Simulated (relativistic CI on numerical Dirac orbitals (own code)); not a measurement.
**Sensitivity of the levels of Pu XXXII to α**

Computed by Dirac-Coulomb-Breit CI, separate exchange-only KLI orbitals for each configuration, derivatives by finite differences, unscaled Slater integrals, QED left out (own radial code, finite nucleus).

Configurations in the expansion (outside the closed core [Kr] 4d10 4f14): 5s2 5p, 5s 5p2, 5s2 5d, 5p3, 5s 5p 5d, 5s2 5f, 5p 5d2, 5s 5p 5f. Levels of other configurations are missing.

With x = (α/α₀)² − 1 an excitation energy changes as ω = ω₀ + qx; K = 2q/ω₀ is the relative enhancement. Terms are leading LS components, so labels can repeat.

Lowest level 5s2 5p 2P°_1/2.

```
           Level  ω₀ (cm⁻¹)   q (cm⁻¹)      K
   5s 5p2 4P_1/2     584573     152900  0.523
  5s2 5p 2P°_3/2     661535     945800   2.86
   5s 5p2 4P_3/2    1168438  1.083e+06   1.85
   5s 5p2 2D_5/2    1218657  1.088e+06   1.79
   5s 5p2 2D_3/2    1287384   1.08e+06   1.68
   5s 5p2 2P_1/2    1300269  1.067e+06   1.64
   5s2 5d 2D_3/2    1613307     992500   1.23
   5s2 5d 2D_5/2    1720127  1.203e+06    1.4
     5p3 2P°_3/2    1861169   1.23e+06   1.32
   5s 5p2 4P_5/2    1875053  1.934e+06   2.06
   5s 5p2 2S_1/2    1960236  2.016e+06   2.06
   5s 5p2 2P_3/2    1980461  1.997e+06   2.02
5s 5p 5d 4F°_3/2    2072929  1.132e+06   1.09
5s 5p 5d 4F°_5/2    2115271  1.149e+06   1.09
5s 5p 5d 4D°_1/2    2185389  1.136e+06   1.04
5s 5p 5d 4D°_3/2    2189443  1.144e+06   1.04
5s 5p 5d 4P°_5/2    2236315  1.258e+06   1.13
5s 5p 5d 4F°_7/2    2269491  1.274e+06   1.12
5s 5p 5d 2F°_5/2    2298525  1.288e+06   1.12
5s 5p 5d 2D°_3/2    2306063   1.33e+06   1.15
     5p3 4S°_3/2    2512498  2.085e+06   1.66
     5p3 2D°_5/2    2515521  2.117e+06   1.68
     5p3 2P°_1/2    2549419  2.164e+06    1.7
```

At this charge energies of transitions that change n are usually good to better than 1 %, and those within a shell (Δn = 0) to a few per cent.
